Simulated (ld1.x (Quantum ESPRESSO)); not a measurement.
Building the RRKJ potential for Mg (LDA (PZ), non-relativistic).

```json
{"Element": "magnesium (Mg)", "Generator": "ld1.x (Quantum ESPRESSO) 7.5", "Type": "norm-conserving RRKJ (Kleinman–Bylander form)", "Functional": "LDA (PZ)", "Relativity": "non-relativistic", "Frozen core": "[He]", "Valence charge": "10", "Reference configuration": "2s2 2p6 3s1.75 3p0.25", "Partial waves": "2s (bound): rc 0.75 bohr; 2p (bound): rc 0.65 bohr", "Local potential": "all-electron potential smoothed inside 0.50 bohr (lloc = -1)", "Core correction": "Bessel-smoothed model core, default radius (core density twice the valence density)"}
```

Occupied shells without a wave of their own: 3p, 3s. They enter only through the test configuration that unscreens the potential, and ld1.x also counts them in the model core charge.

Q: Does the generator finish with these settings?

A: Yes, a potential is produced and its reference levels are reproduced.

Q: Estimate the cutoffs (Ry, on a coarse ladder) from which the occupation-weighted sum of valence levels, in a spherical-Bessel basis at the reference potential, stays within 10 and 1 mRy of its value at 400 Ry.

A: 300 Ry and over 300 Ry.

Q: Does the potential have ghost states?

A: No extra level below or beside the all-electron valence levels (s, p, d, f tested).

Q: Which valence shell sets the plane-wave cutoff?

A: 2p: its level needs 300 Ry to come within 1 mRy, against 200 Ry for 3p.

Q: Tests: 2s2 2p6 3s2 3p0; 2s2 2p6 3s1 3p0; 2s2 2p6 3s0 3p0; 2s2 2p6 3s1 3p1; 2s1 2p6 3s2 3p0; 2s2 2p6 3s0 3p2; 2s2 2p6 3s1.5 3p0. Which has the largest error in its energy relative to the reference configuration, and how large is it?

A: 2s2 2p6 3s0 3p0, with -1086 meV (all-electron minus pseudo) on +22.23 eV.

ld1.x takes every shell without a wave as core, so the model core holds the 3p, 3s electrons as well and exchange and correlation see them twice. This cancels in the reference configuration, but the file is broken for other ones, and its errors say nothing about a proper core correction.

Timing: the calculation behind this took 2.1 s of wall time on one thread (processor not recorded).
